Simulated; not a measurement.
# Cost against result

Saddle point of CH4AlCl5Sn, closed shell (CH₃AlCl₂ ([CH3][Al]([Cl])[Cl]) + SnHCl₃ ([Cl][SnH]([Cl])[Cl]) → CH₃Cl₃Sn ([CH3][Sn]([Cl])([Cl])[Cl]) + AlHCl₂ ([Cl][AlH][Cl]); bonds formed: Al1–H6, C2–Sn5; bonds broken: Al1–C2, Sn5–H6), PBE0-D4/def2-TZVP structure:

```csv
atom,x (Å),y (Å),z (Å)
Al1,-0.2049,-1.4182,0.5672
C2,-1.2458,0.1570,-0.2490
Cl3,-0.2341,-2.9939,-0.7993
Cl4,-0.6353,-1.6266,2.5950
Sn5,1.1218,0.9036,-0.2624
H6,1.3983,-0.8016,0.5191
Cl7,0.3256,2.3572,-1.8876
Cl8,1.2131,2.0877,1.7008
Cl9,3.1962,0.5123,-1.2171
H10,-2.0488,-0.4751,0.1861
H11,-1.4154,0.1583,-1.3238
H12,-1.4706,1.1395,0.1708
```

Barriers are electronic and count from the start structure reached by relaxing down the imaginary mode.

Program: an electronic-structure code. Basis: as named in each row. Cores are frozen in the correlated methods. Filled d shells of the heavier atoms are correlated. Core potentials replace the inner electrons of the atoms past krypton. The def2 sets are not built for correlating such inner shells, so the correlated values are less sure here. B3LYP uses VWN-RPA correlation. Extrapolation: Hartree–Fock as exp(−7.88 √X), correlation as X^−2.97.

Times are rough, for one single point on 4 threads of a shared host (AMD EPYC 7R13), with one NVIDIA H100 (or a share of it) where marked.

The estimate by CCSD(T) at an estimated basis limit (MP2 extrapolated from triple and quadruple zeta, plus CCSD(T) − MP2 in triple zeta) is 69.9 kJ/mol.

```json
{"method": "SPW92", "basis": "def2-SVP", "time (s)": "1", "barrier (kJ/mol)": "45.7", "method less estimate": "-24.2"}
{"method": "PBE-D4", "basis": "def2-SVP", "time (s)": "2", "barrier (kJ/mol)": "65.4", "method less estimate": "-4.6"}
{"method": "PBE-D4", "basis": "def2-TZVPP", "time (s)": "3 (H100)", "barrier (kJ/mol)": "68.7", "method less estimate": "-1.2"}
{"method": "PBE0-D4", "basis": "def2-SVP", "time (s)": "3", "barrier (kJ/mol)": "69.4", "method less estimate": "-0.5"}
{"method": "BLYP-D4", "basis": "def2-TZVPP", "time (s)": "3 (H100)", "barrier (kJ/mol)": "84.8", "method less estimate": "14.9"}
{"method": "BHLYP-D4", "basis": "def2-TZVPP", "time (s)": "4 (H100)", "barrier (kJ/mol)": "89.8", "method less estimate": "19.9"}
{"method": "SPW92", "basis": "def2-TZVPP", "time (s)": "4 (H100)", "barrier (kJ/mol)": "50.7", "method less estimate": "-19.3"}
{"method": "B2PLYP", "basis": "def2-TZVPP", "time (s)": "4 (H100)", "barrier (kJ/mol)": "88.6", "method less estimate": "18.6"}
{"method": "PBE-QIDH", "basis": "def2-TZVPP", "time (s)": "5 (H100)", "barrier (kJ/mol)": "72.2", "method less estimate": "2.3"}
{"method": "RPA on PBE", "basis": "def2-TZVPP", "time (s)": "5 (H100)", "barrier (kJ/mol)": "74.0", "method less estimate": "4.0"}
{"method": "r2SCAN-D4", "basis": "def2-TZVPP", "time (s)": "5 (H100)", "barrier (kJ/mol)": "65.2", "method less estimate": "-4.8"}
{"method": "wB97M-V", "basis": "def2-TZVPP", "time (s)": "5 (H100)", "barrier (kJ/mol)": "81.5", "method less estimate": "11.6"}
{"method": "CCSD(T)", "basis": "def2-SVP", "time (s)": "6 (H100)", "barrier (kJ/mol)": "81.7", "method less estimate": "11.8"}
{"method": "r2SCAN0-D4", "basis": "def2-TZVPP", "time (s)": "6 (H100)", "barrier (kJ/mol)": "70.6", "method less estimate": "0.6"}
{"method": "B3LYP-D4", "basis": "def2-TZVPP", "time (s)": "6 (H100)", "barrier (kJ/mol)": "86.7", "method less estimate": "16.8"}
{"method": "CAM-B3LYP-D4", "basis": "def2-TZVPP", "time (s)": "6 (H100)", "barrier (kJ/mol)": "90.7", "method less estimate": "20.7"}
{"method": "B97M-V", "basis": "def2-TZVPP", "time (s)": "8 (H100)", "barrier (kJ/mol)": "71.2", "method less estimate": "1.2"}
{"method": "PBE0-D4", "basis": "def2-TZVPP", "time (s)": "8 (H100)", "barrier (kJ/mol)": "71.5", "method less estimate": "1.6"}
{"method": "MP2", "basis": "def2-QZVPP", "time (s)": "8 (H100)", "barrier (kJ/mol)": "68.9", "method less estimate": "-1.1"}
{"method": "wB97X-V", "basis": "def2-TZVPP", "time (s)": "10 (H100)", "barrier (kJ/mol)": "81.8", "method less estimate": "11.9"}
{"method": "wB97M-V", "basis": "def2-SVP", "time (s)": "11", "barrier (kJ/mol)": "76.8", "method less estimate": "6.9"}
{"method": "CCSD(T)", "basis": "def2-TZVPP", "time (s)": "20 (H100)", "barrier (kJ/mol)": "76.3", "method less estimate": "6.4"}
```

All methods are single points on the PBE0-D4 structures.

The T1 diagnostic stays at or below 0.012.

Ligand swaps between two centres remove the fluorinated layer in thermal atomic layer etching, and scramble precursors in the gas phase.

Labels in which every atom is bracketed show which atoms are joined, not bond orders.
